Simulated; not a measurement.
Harmonic frequencies (cm⁻¹) at PBE0-D4/def2-TZVP from the program: 44, 105, 123, 201, 482, 513, 559, 566, 644, 677, 713, 848, 897, 936, 2174, 2216, 2252, 2267.

Each molecule was computed in one conformer, which needn't be the lowest.

(1) Which molecule is it?
A. `C[S][GeH][F]`•
B. `N[SiH2][O]`•
C. `[SiH2]S[SiH2]Cl`•
D. `C[SiH]([S])Cl`•

Results:

(1) C.

Wall-clock times of runs on species here: PBE0-D4/def2-TZVP vibrational analysis (4 runs), 53 s to 2.3 min each. They ran on 2 to 4 threads of AMD EPYC 7R13 or Intel Xeon 6975P-C (where recorded), plus one NVIDIA H100 GPU for one of the runs. Some shared hosts and GPUs; development build.
